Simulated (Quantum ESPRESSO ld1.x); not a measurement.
Po LXXI, 14 electrons, occupied as [Ne] 3s2 3p2. Method: Dirac Kohn-Sham, BLYP, spin-unpolarised, spherical densities, point nucleus; open shells are shared between the two j in proportion to 2j + 1; computed with ld1.x of Quantum ESPRESSO 7.5.

Radial electron density D(r) = 4 pi r^2 rho(r):

r (bohr)   D(r) (e/bohr)
0.0005975          6.849
0.0007415          9.401
0.0009203          12.83
0.001142           17.38
0.001406           23.07
0.001745           30.64
0.002166           40.12
0.002688           51.65
0.003337           65.10
0.004141           79.92
0.005139           95.01
0.006328           108.2
0.007853           118.3
0.009747           122.6
0.0121             120.2
0.01501            112.4
0.01863            104.0
0.02313            101.8
0.02847            109.8
0.03534            125.8
0.04386            137.6
0.05443            129.9
0.06755            99.79
0.08384            63.48
0.1041             42.17
0.1281             37.64
0.159              33.16
0.1973             20.20
0.2449             7.263
0.304              1.388
0.3773            0.1254
0.4682          0.004732

D(r) has 2 maxima, at r = 0.0101, 0.0456 bohr, and minima at 0.0219 bohr, inside which lie 2.12 electrons.

Timing: the run behind this needed 1.2 s of wall time on one thread (processor not recorded).
